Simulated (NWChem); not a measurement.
|  | SMILES | formula | geometry optimised at |
|---|---|---|---|
| A | FC(F)=C=C(F)F | C3F4 | PBE-D3(BJ)/def2-SVP |
| B | [F][Hf](=[S])[OH] | HfHSOF | PBE0/def2-SVP |
| C | S[Te][GeH3] | GeH4TeS | PBE0/def2-SVP |
| D | CCCC#N | C4H7N | PBE-D3(BJ)/def2-SVP |

Rank by dipole moment, lowest first, as NWChem gives it at BLYP/def2-SVP; def2 core potentials past Kr. Flexible species stand in one conformer each, which need not be the lowest.

A (0.00 D), C (1.16 D), D (3.87 D), B (4.73 D)
